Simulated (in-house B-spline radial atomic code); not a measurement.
Ionisation energies along the 34-electron series, configuration [Ar] 3d10 4s2 4p4, as differences of self-consistent energies. NIST's values go from ground level to ground level; the uncertainty of those that are theory runs from under 0.1 % in few-electron ions to several per cent in heavy many-electron ones. Computed with an all-electron radial atomic-structure program (B-spline basis): non-relativistic Hartree-Fock, average of the configuration, point nuclei.

This level leaves out relativity, spin-orbit splitting included, which matters for heavy ions.

```json
{"ion": "Es65+", "configuration after": "[Ar] 3d10 4s2 4p3", "ionisation energy (eV)": "4508.9", "IE/(q+1)² (eV)": "1.0351", "-ε less Coulomb ΔSCF (eV)": "0.51558", "tabulated value (eV)": "4620", "tabulated kind": "tabulated theory", "computed minus tabulated (eV)": "-111"}
{"ion": "Fm66+", "configuration after": "[Ar] 3d10 4s2 4p3", "ionisation energy (eV)": "4634.7", "IE/(q+1)² (eV)": "1.0325", "-ε less Coulomb ΔSCF (eV)": "0.5161", "tabulated value (eV)": "4760", "tabulated kind": "tabulated theory", "computed minus tabulated (eV)": "-125"}
{"ion": "Md67+", "configuration after": "[Ar] 3d10 4s2 4p3", "ionisation energy (eV)": "?", "IE/(q+1)² (eV)": "?", "-ε less Coulomb ΔSCF (eV)": "?", "tabulated value (eV)": "?", "tabulated kind": "tabulated theory", "computed minus tabulated (eV)": "?"}
{"ion": "No68+", "configuration after": "[Ar] 3d10 4s2 4p3", "ionisation energy (eV)": "?", "IE/(q+1)² (eV)": "?", "-ε less Coulomb ΔSCF (eV)": "?", "tabulated value (eV)": "?", "tabulated kind": "tabulated theory", "computed minus tabulated (eV)": "?"}
{"ion": "Lr69+", "configuration after": "[Ar] 3d10 4s2 4p3", "ionisation energy (eV)": "5022.3", "IE/(q+1)² (eV)": "1.025", "-ε less Coulomb ΔSCF (eV)": "0.51759", "tabulated value (eV)": "5160", "tabulated kind": "tabulated theory", "computed minus tabulated (eV)": "-138"}
{"ion": "Rf70+", "configuration after": "[Ar] 3d10 4s2 4p3", "ionisation energy (eV)": "5154.9", "IE/(q+1)² (eV)": "1.0226", "-ε less Coulomb ΔSCF (eV)": "0.51807", "tabulated value (eV)": "5300", "tabulated kind": "tabulated theory", "computed minus tabulated (eV)": "-145"}
{"ion": "Db71+", "configuration after": "[Ar] 3d10 4s2 4p3", "ionisation energy (eV)": "5289.2", "IE/(q+1)² (eV)": "1.0203", "-ε less Coulomb ΔSCF (eV)": "0.51854", "tabulated value (eV)": "5450", "tabulated kind": "tabulated theory", "computed minus tabulated (eV)": "-161"}
{"ion": "Sg72+", "configuration after": "[Ar] 3d10 4s2 4p3", "ionisation energy (eV)": "5425.2", "IE/(q+1)² (eV)": "1.0181", "-ε less Coulomb ΔSCF (eV)": "0.51901", "tabulated value (eV)": "5590", "tabulated kind": "tabulated theory", "computed minus tabulated (eV)": "-165"}
{"ion": "Bh73+", "configuration after": "[Ar] 3d10 4s2 4p3", "ionisation energy (eV)": "5562.9", "IE/(q+1)² (eV)": "1.0159", "-ε less Coulomb ΔSCF (eV)": "0.51947", "tabulated value (eV)": "5740", "tabulated kind": "tabulated theory", "computed minus tabulated (eV)": "-177"}
{"ion": "Hs74+", "configuration after": "[Ar] 3d10 4s2 4p3", "ionisation energy (eV)": "?", "IE/(q+1)² (eV)": "?", "-ε less Coulomb ΔSCF (eV)": "?", "tabulated value (eV)": "?", "tabulated kind": "tabulated theory", "computed minus tabulated (eV)": "?"}
{"ion": "Mt75+", "configuration after": "[Ar] 3d10 4s2 4p3", "ionisation energy (eV)": "5843.4", "IE/(q+1)² (eV)": "1.0117", "-ε less Coulomb ΔSCF (eV)": "0.52036", "tabulated value (eV)": "6030", "tabulated kind": "tabulated theory", "computed minus tabulated (eV)": "-187"}
{"ion": "Ds76+", "configuration after": "[Ar] 3d10 4s2 4p3", "ionisation energy (eV)": "5986.3", "IE/(q+1)² (eV)": "1.0097", "-ε less Coulomb ΔSCF (eV)": "0.52079", "tabulated value (eV)": "6190", "tabulated kind": "tabulated theory", "computed minus tabulated (eV)": "-204"}
```

(1) Fill in the row of Md67+.

(2) Fill in the row of No68+.

(3) Fill in the row of Hs74+.

Results:

(1) ionisation energy (eV): 4762.2; IE/(q+1)² (eV): 1.0299; -ε less Coulomb ΔSCF (eV): 0.5166; tabulated value (eV): 4890; computed minus tabulated (eV): -128.

(2) ionisation energy (eV): 4891.4; IE/(q+1)² (eV): 1.0274; -ε less Coulomb ΔSCF (eV): 0.5171; tabulated value (eV): 5030; computed minus tabulated (eV): -139.

(3) ionisation energy (eV): 5702.3; IE/(q+1)² (eV): 1.0137; -ε less Coulomb ΔSCF (eV): 0.51992; tabulated value (eV): 5880; computed minus tabulated (eV): -178.

Run times: 24 timed runs behind this needed 0.04 to 0.13 s of wall time each (median 0.07 s), on one thread (processor not recorded).
